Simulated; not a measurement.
Reaction (formal exchange of groups at a B–O bond): `BO[SiH](S)Cl` + `COC=O` → `BC(=O)OC` + `O[SiH](S)Cl`

Program: an electronic-structure code. Geometries: PBE0-D4/def2-TZVP. ΔE: electronic, gas phase. CCSD(T)/CBS adds triple-zeta CCSD(T) − MP2 to the extrapolated MP2 energy (def2 sets, frozen cores). Functionals use def2-TZVPP. B3LYP here is the variant with VWN-RPA as its local correlation; programs differ in this. One conformer a species, not always the lowest.

CCSD(T)/CBS gives +128.9 kJ/mol.

(1) Another level gave +134.4 kJ/mol. Which?
A. r2SCAN-D4/def2-TZVPP
B. PBE/def2-TZVPP
C. MP2/def2-TZVPP
D. B3LYP/def2-TZVPP

Largest T1 diagnostic among the species: 0.018.

Answers

(1) C. MP2/def2-TZVPP 134.4, r2SCAN-D4 123.2, B3LYP 128.5, PBE 116.0 kJ/mol.

In def2-TZVPP, CCSD(T) changes the Hartree–Fock value by −10.4 kJ/mol (the triples alone add −1.9 kJ/mol) and MP2 changes it by −7.8 kJ/mol. From PBE to PBE0 (25 % exact exchange), in def2-TZVPP and without D4, ΔE moves by +7.5 kJ/mol.

CCSD(T)/CBS has its own doubt, a few kJ/mol and more with outer-core shells, so smaller differences from it don't rank the levels.

Wall times of runs on species here (7 to 10 atoms): PBE0-D4/def2-TZVPP single point (4 runs), 1.1 to 4.2 s each on 2 to 4 threads; PBE0-D4/def2-TZVP vibrational analysis (3 runs), 68 s to 2.3 min each on 2 threads. They ran on various AMD EPYC, Arm Neoverse and Intel Xeon processors (where recorded). Some hosts were shared, and the program was a development build.
